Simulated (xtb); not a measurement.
C2H10BN, charge -1, doublet, at the geometry of the source list (a state made from the parent by changing its charge; the spin is typed, not shown lowest); GFN2-xTB (xtb).

The xtb input:
```
$ xtb mol.xyz --gfn 2 --chrg -1 --uhf 1 --etemp 1000 --json

# file mol.xyz
14

B      1.25460000     0.28220000     0.81690000
H      1.84900000    -0.72330000     1.06550000
H      1.76290000     0.91750000    -0.05490000
H      1.03460000     0.93010000     1.79660000
C     -0.10710000    -1.14110000    -0.83750000
N     -0.21740000    -0.18940000     0.25800000
C     -1.03850000     0.95350000    -0.11320000
H     -1.08970000    -1.47870000    -1.18160000
H      0.41760000    -0.66330000    -1.66360000
H      0.47850000    -1.99910000    -0.51580000
H     -0.63880000    -0.65320000     1.05850000
H     -2.04080000     0.64840000    -0.42920000
H     -0.55050000     1.48220000    -0.93080000
H     -1.11440000     1.63410000     0.73130000
```

What the program printed (banner, timings and long lists left out):

```
   ID    Z sym.   atoms
    1    5 B      1
    2    1 H      2-4, 8-14
    3    6 C      5, 7
    4    7 N      6

           -------------------------------------------------
          |                Calculation Setup                |
           -------------------------------------------------

           -------------------------------------------------
          |                 G F N 2 - x T B                 |
           -------------------------------------------------

          ...................................................
          :                      SETUP                      :
          :.................................................:
          :  # basis functions                  26          :
          :  # atomic orbitals                  26          :
          :  # shells                           18          :
          :  # electrons                        27          :
          :  max. iterations                   250          :
          :  Hamiltonian                  GFN2-xTB          :
          :  restarted?                      false          :
          :  GBSA solvation                  false          :
          :  PC potential                    false          :
          :  electronic temp.         1000.0000000     K    :
          :  accuracy                    1.0000000          :
          :  -> integral cutoff          0.2500000E+02      :
          :  -> integral neglect         0.1000000E-07      :
          :  -> SCF convergence          0.1000000E-05 Eh   :
          :  -> wf. convergence          0.1000000E-03 e    :
          :  Broyden damping             0.4000000          :
          :  net charge                         -1          :
          :  unpaired electrons                  1          :
          ...................................................

 iter      E             dE          RMSdq      gap      omega  full diag
   1    -13.3676209 -0.133676E+02  0.666E+00    1.60       0.0  T
   2    -13.5601230 -0.192502E+00  0.445E+00    2.07       1.0  T
   3    -13.5664387 -0.631571E-02  0.250E+00    2.08       1.0  T
   4    -13.5788945 -0.124558E-01  0.131E+00    1.95       1.0  T
   5    -13.5997631 -0.208686E-01  0.351E-01    2.04       1.0  T
   6    -13.5998605 -0.973888E-04  0.649E-02    2.03       1.0  T
   7    -13.5998784 -0.179163E-04  0.175E-02    2.04       1.5  T
   8    -13.5998786 -0.150251E-06  0.558E-03    2.04       4.8  T
[...]
         :: total energy             -13.427145783548 Eh    ::
[...]
    13   1 H        0.925    -0.005     3.148     2.775
    14   1 H        0.925    -0.007     3.178     2.788

 Mol. C6AA /au·bohr⁶  :       1978.193643
 Mol. C8AA /au·bohr⁸  :      36343.351685
 Mol. α(0) /au        :         68.354754

Wiberg/Mayer (AO) data.
largest (>0.10) Wiberg bond orders for each atom

 ---------------------------------------------------------------------------
     #   Z sym  total        # sym  WBO       # sym  WBO       # sym  WBO
 ---------------------------------------------------------------------------
     1   5 B    3.572 --     3 H    0.910     2 H    0.907     4 H    0.906
                             6 N    0.660
     2   1 H    0.920 --     1 B    0.907
     3   1 H    0.923 --     1 B    0.910
     4   1 H    0.919 --     1 B    0.906
     5   6 C    3.966 --    10 H    0.987     9 H    0.983     8 H    0.980
                             6 N    0.850
     6   7 N    3.265 --    11 H    0.881     7 C    0.851     5 C    0.850
                             1 B    0.660
     7   6 C    3.967 --    14 H    0.987    13 H    0.982    12 H    0.980
                             6 N    0.851
     8   1 H    0.998 --     5 C    0.980
     9   1 H    1.000 --     5 C    0.983
    10   1 H    1.000 --     5 C    0.987
    11   1 H    0.992 --     6 N    0.881
    12   1 H    0.998 --     7 C    0.980
    13   1 H    1.000 --     7 C    0.982
    14   1 H    1.000 --     7 C    0.987
 ---------------------------------------------------------------------------

Topologies differ in total number of bonds
Writing topology from bond orders to xtbtopo.mol

molecular dipole:
                 x           y           z       tot (Debye)
 q only:       -1.628      -0.397      -0.969
   full:       -1.927      -0.501      -1.051       5.723
molecular quadrupole (traceless):
                xx          xy          yy          xz          yz          zz
 q only:       -3.832      -1.131       2.783      -5.217      -1.806       1.049
  q+dip:       -4.525      -0.897       2.930      -6.474      -2.643       1.595
   full:       -4.259      -1.027       2.963      -6.037      -2.262       1.296

           -------------------------------------------------
          | TOTAL ENERGY              -13.427145783548 Eh   |
          | GRADIENT NORM               0.322757208292 Eh/α |
          | HOMO-LUMO GAP               2.040088803682 eV   |
           -------------------------------------------------

normal termination of xtb
```
